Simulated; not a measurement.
# Ligand exchange: C3H9BO + Se(CH3)(SiH3) → C2H7BO + C2H8SeSi

Species: C3H9BO `CBOCC`, singlet; Se(CH3)(SiH3), singlet; C2H7BO `BOCC`, singlet; C2H8SeSi `CC[Se][SiH3]`, singlet. The partners trade CH3 for H: B–CH3 and C–H bonds give way to B–H and C–CH3.

Shapes, held fixed at every level: PBE0-D4/def2-TZVP. Flexible molecules stand in one conformer, not always the lowest. Programs: an electronic-structure code. The zero-point and thermal change to 298 K, harmonic and unscaled (PBE0-D4/def2-TZVP), is +0.2 kJ/mol.

(1) Estimate ΔH(298 K) of this reaction.

## Answers

(1) The highest level, CCSD(T)/def2-TZVPP, gives ΔH(298 K) = +48.0 kJ/mol; the levels span +44.7 to +54.9. The column of differences is taken from that level and isn't an error. No measured value is set beside it here. Relativity is left out for Se. Outer-core shells of Se are correlated, in sets that cover them unevenly. Core time is wall time times threads, on shared x86 and Arm servers, and rough.

```json
{"level": "PBE-D4/def2-TZVPP", "kind": "GGA", "ΔH(298 K) (kJ/mol)": "+52.5", "less CCSD(T)/def2-TZVPP": "+4.5", "core time (sum over the molecules)": "46 s"}
{"level": "r2SCAN-D4/def2-TZVPP", "kind": "meta-GGA", "ΔH(298 K) (kJ/mol)": "+54.9", "less CCSD(T)/def2-TZVPP": "+6.9", "core time (sum over the molecules)": "89 s"}
{"level": "BHLYP-D4/def2-TZVPP", "kind": "global hybrid", "ΔH(298 K) (kJ/mol)": "+50.4", "less CCSD(T)/def2-TZVPP": "+2.4", "core time (sum over the molecules)": "54 s"}
{"level": "PBE0-D4/def2-TZVPP", "kind": "global hybrid", "ΔH(298 K) (kJ/mol)": "+52.7", "less CCSD(T)/def2-TZVPP": "+4.7", "core time (sum over the molecules)": "54 s"}
{"level": "r2SCAN0-D4/def2-TZVPP", "kind": "global hybrid", "ΔH(298 K) (kJ/mol)": "+54.4", "less CCSD(T)/def2-TZVPP": "+6.4", "core time (sum over the molecules)": "88 s"}
{"level": "B2PLYP/def2-TZVPP", "kind": "double hybrid", "ΔH(298 K) (kJ/mol)": "+50.8", "less CCSD(T)/def2-TZVPP": "+2.8", "core time (sum over the molecules)": "97 s"}
{"level": "MP2/def2-SVP", "kind": "perturbation theory", "ΔH(298 K) (kJ/mol)": "+44.7", "less CCSD(T)/def2-TZVPP": "-3.3", "core time (sum over the molecules)": "–"}
{"level": "CCSD(T)/def2-TZVPP", "kind": "coupled cluster or CI", "ΔH(298 K) (kJ/mol)": "+48.0", "less CCSD(T)/def2-TZVPP": "0.0", "core time (sum over the molecules)": "49 min"}
```

Cost: 36 timed runs behind this (inputs of 9 to 14 atoms) needed 1.6 s to 6.3 min of wall time each (median 6.8 s), on 2 to 4 threads of Arm Neoverse V1 (where recorded). Of these: PBE-D4/def2-TZVPP single point (4 runs), 1.7 to 5.5 s each; PBE0-D4/def2-TZVPP single point (4 runs), 1.7 to 7 s each; r2SCAN-D4/def2-TZVPP single point (4 runs), 3.2 to 11 s each; r2SCAN0-D4/def2-TZVPP single point (4 runs), 2.9 to 11 s each; CCSD(T)/def2-TZVPP single point (4 runs), 57 s to 6.3 min each; PBE0-D4/def2-TZVP vibrational analysis (4 runs), 76 s to 5 min each. Each time covers all that its run computed. Some hosts were shared, and the program was a development build.
